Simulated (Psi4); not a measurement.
The aim was a calculation of C₂H₃N, charge -1, doublet, geometry from GFN2-xTB (a state made from the parent by changing its charge; the spin is typed, not shown lowest) (a gas-phase anion, which may not be bound at this level) with CCSD/def2-SV(P) in Psi4.

The Psi4 input:
```
memory 2 GB

molecule {
-1 2
  C    -1.14762513    0.02603731    0.00494983
  C     0.34331707   -0.39971770    0.11496049
  N     1.35031630    0.27156055   -0.09560609
  H    -1.65947905   -0.62089377   -0.72103085
  H    -1.64071404   -0.11653138    0.97659776
  H    -1.32617261    1.07858365   -0.30578618
}

set basis def2-sv(p)
set reference uhf
set ccenergy maxiter 3

energy('ccsd')
print_variables()
```

It wrote (shortened):

```
    SCSN-MP2        =     False
    SCS-CCSD        =     False

MP2 correlation energy -0.4047127963362386
                Solving CC Amplitude Equations
                ------------------------------
  Iter             Energy              RMS        T1Diag      D1Diag    New D1Diag    D2Diag
  ----     ---------------------    ---------   ----------  ----------  ----------   --------
     0        -0.404712796336239    0.000e+00    0.000000    0.000000    0.000000    0.000000
     1        -0.414140297968928    1.008e-01    0.016945    0.000000    0.000000    0.000000
     2        -0.429814203304661    3.633e-02    0.021191    0.000000    0.000000    0.000000
     3        -0.434300947119210    2.568e-02    0.028113    0.000000    0.000000    0.000000

     ** Wave function not converged to 1.0e-07 **

Traceback (most recent call last):
  File "psi4", line 375, in <module>
  File "<string>", line 28, in <module>
  File "site-packages/psi4/driver/driver.py", line 533, in energy
  File "site-packages/psi4/driver/procrouting/proc.py", line 871, in select_ccsd
  File "site-packages/psi4/driver/procrouting/proc.py", line 3093, in run_ccenergy

RuntimeError:
Fatal Error: Coupled Cluster wave function not converged.
The most recent 5 function calls were:

psi::PsiException::PsiException(std::__cxx11::basic_string<char, std::char_traits<char>, std::allocator<char> >, char const*, int)

Printing out the relevant lines from the Psithon --> Python processed input file:
    """)
    core.IO.set_default_namespace("")
    core.set_global_option("BASIS", "def2-sv(p)")
    core.set_global_option("REFERENCE", "uhf")
    core.set_local_option("CCENERGY", "MAXITER", 3)
--> energy('ccsd')
    print_variables()

!----------------------------------------------------------------------------------!
!                                                                                  !
! Fatal Error: Coupled Cluster wave function not converged.                        !
! The most recent 5 function calls were:                                           !
! psi::PsiException::PsiException(std::__cxx11::basic_string<char,                 !
!     std::char_traits<char>, std::allocator<char> >, char const*, int)            !
!                                                                                  !
!----------------------------------------------------------------------------------!
```

Task: What went wrong, and how is it mended?

Result: The coupled-cluster iterations are capped too low. The run stops with an error: `Fatal Error: Coupled Cluster wave function not converged.`. Mend: leave the default.
```diff
 set reference uhf
-set ccenergy maxiter 3
```
The mended run converges to -132.15053 Eh.
